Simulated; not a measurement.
Consider the substitution at a C–C bond: `CC[SiH2][SnH3]` + `[SiH3]N[AsH2]` → `CN([SiH3])[AsH2]` + `C[SiH2][SnH3]`.

Calculated with an electronic-structure code (gas phase, PBE0-D4/def2-TZVP geometries, no zero-point term in ΔE). CBS: MP2 limit from def2 TZ/QZ plus the TZ coupled-cluster correction, frozen cores. Functionals use def2-TZVPP. B3LYP here is the variant with VWN-RPA as its local correlation; programs differ in this. def2 core potentials past Kr. For As, Sn outer-core shells are correlated without core-valence functions, which leaves a few kJ/mol of doubt a bond. Scalar relativity is left out up to krypton. One conformer a species, not always the lowest.

`CC[SiH2][SnH3]`:

```xyz
14

C    -0.390   -0.775    1.698
C    -0.197   -1.397    0.319
Si    0.870   -0.362   -0.837
Sn   -0.141    1.963   -1.225
H    -0.892    0.194    1.636
H     0.568   -0.611    2.199
H    -0.995   -1.416    2.344
H     0.272   -2.383    0.406
H    -1.165   -1.562   -0.167
H     2.232   -0.190   -0.255
H     1.022   -1.039   -2.155
H    -1.742    1.840   -1.817
H     0.763    2.861   -2.363
H    -0.205    2.878    0.218
```

`[SiH3]N[AsH2]`:

Z-matrix (Å, degrees):
```
Si
N 1 1.720
H 1 1.487 2 108.3
H 1 1.491 2 112.7 3 120.6
H 1 1.487 2 109.5 3 -120.2
As 2 1.845 1 125.8 3 177.4
H 2 1.006 1 119.8 3 -18.8
H 6 1.528 2 96.8 1 -52.1
H 6 1.533 2 98.4 1 39.9
```

`CN([SiH3])[AsH2]`:

Z-matrix (Å, degrees):
```
C
N 1 1.455
H 1 1.094 2 110.6
H 1 1.094 2 109.7 3 118.4
H 1 1.098 2 113.5 3 -121.2
Si 2 1.724 1 120.0 3 -158.7
As 2 1.854 1 114.5 3 45.0
H 6 1.494 2 113.6 1 -80.5
H 6 1.485 2 108.7 1 159.5
H 6 1.489 2 108.1 1 39.3
H 7 1.525 2 95.9 1 -162.0
H 7 1.538 2 99.9 1 105.8
```

`C[SiH2][SnH3]`:

Z-matrix (Å, degrees):
```
C
Si 1 1.876
H 1 1.092 2 110.8
H 1 1.092 2 110.6 3 120.0
H 1 1.092 2 110.8 3 -120.0
Sn 2 2.563 1 111.5 3 60.0
H 2 1.490 1 110.3 3 -179.3
H 2 1.490 1 110.3 3 -60.7
H 6 1.711 2 111.0 1 -59.8
H 6 1.711 2 111.0 1 59.4
H 6 1.708 2 111.9 1 179.8
```

Task: Is it downhill or uphill in electronic energy at CCSD(T)/CBS, and by how much? (An estimate is asked.)

Result: The calculation gave: Uphill: ΔE = +0.33 eV.

Task: What do these levels give: PBE-D4, r2SCAN-D4, B3LYP-D4, ωB97X-V, B2PLYP, r2SCAN, MP2/def2-TZVPP, SCS-MP2/def2-TZVPP, CCSD/def2-TZVPP, HF/def2-QZVPP, MP2/def2-QZVPP, MP2/CBS(def2)? (Estimate.)

Result: Computed: PBE-D4 0.29, r2SCAN-D4 0.31, B3LYP-D4 0.30, ωB97X-V 0.32, B2PLYP 0.31, r2SCAN 0.31, MP2/def2-TZVPP 0.32, SCS-MP2/def2-TZVPP 0.31, CCSD/def2-TZVPP 0.33, HF/def2-QZVPP 0.36, MP2/def2-QZVPP 0.33, MP2/CBS(def2) 0.33 eV.

Largest T1 diagnostic among the species: 0.012.

In def2-TZVPP, CCSD(T) changes the Hartree–Fock value by −0.05 eV (the triples alone add −0.01 eV) and MP2 changes it by −0.04 eV.

Wall-clock times of runs on species here (9 to 14 atoms): PBE-D4/def2-TZVPP single point (4 runs), 1.9 to 3.3 s each on 2 to 4 threads, plus one NVIDIA H100 GPU for one of the runs; B3LYP-D4/def2-TZVPP single point (4 runs), 1.9 to 6.5 s each on 2 to 4 threads, plus one NVIDIA H100 GPU for one of the runs; r2SCAN-D4/def2-TZVPP single point (4 runs), 2.1 to 7 s each on 2 to 4 threads, plus one NVIDIA H100 GPU for one of the runs; PBE0-D4/def2-TZVP relaxation (4 runs), 15 to 40 s each on 2 to 4 threads, plus one NVIDIA H100 GPU for one of the runs; MP2/def2-QZVPP single point (4 runs), 3.3 to 30 s each on 2 to 4 threads, plus one NVIDIA H100 GPU for one of the runs; PBE0-D4/def2-TZVP vibrational analysis (2 runs), 95 s to 2.5 min each on 2 to 4 threads. They ran on various AMD EPYC and Arm Neoverse processors. The hosts and some GPUs were shared, and the program was a development build.
